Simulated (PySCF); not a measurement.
Intended: cyclopentadiene (C₅H₆), singlet, at a GFN2-xTB geometry, CASSCF(4,5)/STO-3G in PySCF.

Input for PySCF:
```python
from pyscf import gto, scf, mcscf
import numpy

mol = gto.Mole()
mol.atom = '''
    C    -0.95666405    0.73882514   -0.18355562
    C     0.31829944    1.14612226   -0.14533637
    C     1.20801781   -0.02806340    0.09759991
    C     0.23763503   -1.15903715    0.19025223
    C    -1.00677532   -0.69321258    0.02492260
    H    -1.82611443    1.35186730   -0.34171327
    H     0.69026938    2.14712785   -0.26500233
    H     1.78876198    0.08526654    1.01565537
    H     1.92268715   -0.17148703   -0.71579463
    H     0.53900127   -2.17568497    0.36431933
    H    -1.91768276   -1.26489533    0.03923901
'''
mol.basis = 'sto-3g'
mol.verbose = 4
mol.build()

mf = scf.RHF(mol)
mf.kernel()
mc = mcscf.CASSCF(mf, 32, 4)
mc.fix_spin_(ss=0.0)
mc.kernel()
occ = numpy.linalg.eigvalsh(mc.fcisolver.make_rdm1(mc.ci, mc.ncas, mc.nelecas))[::-1]
ss = mc.fcisolver.spin_square(mc.ci, mc.ncas, mc.nelecas)[0]
print('natural occupations', occ.round(4), ' <S^2>', round(ss, 4))
```

What the program printed (banner, timings and long lists left out):

```
basis = sto-3g
ecp = {}

******** <class 'pyscf.scf.hf.RHF'> ********
method = RHF
initial guess = minao
damping factor = 0
level_shift factor = 0
DIIS = <class 'pyscf.scf.diis.CDIIS'>
diis_start_cycle = 1
diis_space = 8
diis_damp = 0
SCF conv_tol = 1e-09
SCF conv_tol_grad = None
SCF max_cycles = 50
direct_scf = True
direct_scf_tol = 1e-13
Set gradient conv threshold to 3.16228e-05
Initial guess from minao.
init E= -191.988897484235
  HOMO = -0.132937508484282  LUMO = 0.121920004585575  gap/eV = 6.93503
cycle= 1 E= -190.421785360862  delta_E= 1.57  |g|= 0.265  |ddm|= 4.32
  HOMO = -0.23434681955208  LUMO = 0.26005361837923  gap/eV = 13.45332
cycle= 2 E= -190.451455094601  delta_E= -0.0297  |g|= 0.0664  |ddm|= 0.491
  HOMO = -0.253210817088341  LUMO = 0.24927084323034  gap/eV = 13.67322
cycle= 3 E= -190.453506084683  delta_E= -0.00205  |g|= 0.0127  |ddm|= 0.146
  HOMO = -0.249277327941597  LUMO = 0.253296726898268  gap/eV = 13.67574
cycle= 4 E= -190.453575102774  delta_E= -6.9e-05  |g|= 0.00405  |ddm|= 0.0222
  HOMO = -0.248613615589091  LUMO = 0.25417225290428  gap/eV = 13.68150
cycle= 5 E= -190.453582972643  delta_E= -7.87e-06  |g|= 0.00128  |ddm|= 0.00669
  HOMO = -0.248692230451727  LUMO = 0.254355390011754  gap/eV = 13.68862
cycle= 6 E= -190.453584609586  delta_E= -1.64e-06  |g|= 0.000242  |ddm|= 0.00372
  HOMO = -0.248800776265429  LUMO = 0.254307680010886  gap/eV = 13.69028
cycle= 7 E= -190.453584664249  delta_E= -5.47e-08  |g|= 2.74e-05  |ddm|= 0.000763
  HOMO = -0.248799134264174  LUMO = 0.254314695830382  gap/eV = 13.69042
cycle= 8 E= -190.453584664759  delta_E= -5.1e-10  |g|= 2.27e-06  |ddm|= 6.96e-05
  HOMO = -0.248799112517099  LUMO = 0.254314620224973  gap/eV = 13.69042
Extra cycle  E= -190.453584664761  delta_E= -1.65e-12  |g|= 7.18e-07  |ddm|= 3.97e-06
converged SCF energy = -190.453584664761
Traceback (most recent call last):
  File "input.py", line 26, in <module>
  File "site-packages/pyscf/mcscf/mc1step.py", line 870, in kernel
  File "site-packages/pyscf/mcscf/casci.py", line 878, in check_sanity
AssertionError
```

Diagnose this run.

The active space reaches past the basis. The run stops with an error: `AssertionError`. Mend: 5 orbitals.
```diff
 mf.kernel()
-mc = mcscf.CASSCF(mf, 32, 4)
+mc = mcscf.CASSCF(mf, 5, 4)
 mc.fix_spin_(ss=0.0)
```
The mended run converges to -190.53574 Eh.
